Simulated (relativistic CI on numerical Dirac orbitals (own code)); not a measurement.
What each ingredient does to the levels of Bk29+

Base calculation: Dirac-Coulomb-Breit CI, KLI orbitals optimised for each configuration, model QED, unscaled Slater integrals.

Configuration list (outside the closed core [Kr] 4d10): 4f¹⁴5s²5p⁶, 4f¹⁴5s²5p⁵5d, 4f¹⁴5s5p⁶5d, 4f¹⁴5s²5p⁵5f, 4f¹⁴5s²5p⁵5g, 4f¹⁴5s5p⁶5f, 4f¹⁴5s²5p⁵6s, 4f¹⁴5s5p⁶5g, 4f¹⁴5s²5p⁵6p, 4f¹³5s²5p⁶5d, 4f¹⁴5s5p⁶6s, 4f¹⁴5s²5p⁵6d, 4f¹⁴5s5p⁶6p, 4f¹⁴5s²5p⁵6f, 4f¹⁴5s²5p⁵7s, 4f¹⁴5p⁶5d5f, 4f¹⁴5p⁶5d², 4f¹⁴5p⁵5d³, 4f¹⁴5p⁵5d²5f, 4f¹⁴5p⁵5d²5g, 4f¹⁴5p⁵5d²6s, 4f¹⁴5p⁶5f², 4f¹⁴5p⁵5d5f², 4f¹⁴5p⁵5f³, 4f¹⁴5p⁵5f²5g, 4f¹⁴5p⁵5f²6s, 4f¹⁴5p⁶5g², 4f¹⁴5p⁵5d5g², 4f¹⁴5p⁵5f5g², 4f¹⁴5p⁵5g³, 4f¹⁴5p⁵5g²6s. Double excitations out of closed p, d and f shells are left out; levels of such configurations are missing from the list, as are those of other unlisted configurations, and high levels can miss mixing partners. These lack a partner that the ground configuration has and come out too high: 4f¹⁴5s²5p⁵6p, 4f¹³5s²5p⁶5d, 4f¹⁴5s²5p⁵6d, 4f¹⁴5s²5p⁵6f, 4f¹⁴5s²5p⁵7s.

Variants: (1) configuration mixing switched off. Shifts of the energy above 4f¹⁴5s²5p⁶ ¹S0, in eV, for the lowest level and the first level of each name with at least 55 % of one term (blank where a level changes its place among those of its configuration and J or its character, or is not in the variant):

```tsv
Level	Base	Δ(1)
4f¹⁴5s²5p⁶ ¹S0	0.000	0.000
4f¹⁴5s²5p⁵5d ³P°0	112.256	-0.101
4f¹⁴5s²5p⁵5d ³P°1	115.634	-0.099
4f¹⁴5s²5p⁵5d ³F°3	117.499	+0.092
4f¹⁴5s²5p⁵5d ³F°4	131.411	+0.204
4f¹⁴5s²5p⁵5d ³D°3	136.886	-0.077
4f¹⁴5s²5p⁵5d ³F°2	210.933	+0.242
4f¹⁴5s²5p⁵5f ³D1	275.756	+5.043
4f¹⁴5s²5p⁵5f ³D2	279.861	+3.610
4f¹⁴5s²5p⁵5f ³G4	284.102	+0.066
4f¹⁴5s²5p⁵5f ³F3	285.256	+0.661
4f¹⁴5s²5p⁵5f ³G5	286.252	+0.106
4f¹⁴5s²5p⁵5f ¹F3	287.326	+1.139
4f¹⁴5s²5p⁵5f ³F4	290.767	-0.038
4f¹⁴5s²5p⁵5f ¹D2	293.197	+0.568
4f¹⁴5s5p⁶5d ³D1	302.331	-5.088
4f¹⁴5s²5p⁵6s ³P°2	307.462	+0.044
4f¹⁴5s²5p⁵6s ¹P°1	308.983	+0.038
4f¹⁴5s5p⁶5d ³D3	314.935	-0.976
4f¹⁴5s5p⁶5d ¹D2	319.488	-0.561
4f¹⁴5s²5p⁵5f ³G3	378.908	+0.111
4f¹⁴5s²5p⁵6p ¹P1	384.319	+0.012
```

At this charge energies of transitions that change n are usually good to better than 1 %, and those within a shell (Δn = 0) to a few per cent.

Ionisation energy from the two ground configurations alone: base 952.657 eV. The NIST ASD value (theoretical) is 960 eV.

LS names give the leading component of a level, which can be under half, so a name can repeat, a term be missing and a line seem to break the LS rules.

Time and hardware: of two timed runs behind this, the shorter took 9.2 s of wall time and the longer 9.9 s, on one thread of Intel Xeon Platinum 8488C (Sapphire Rapids). The hosts were shared with other jobs.
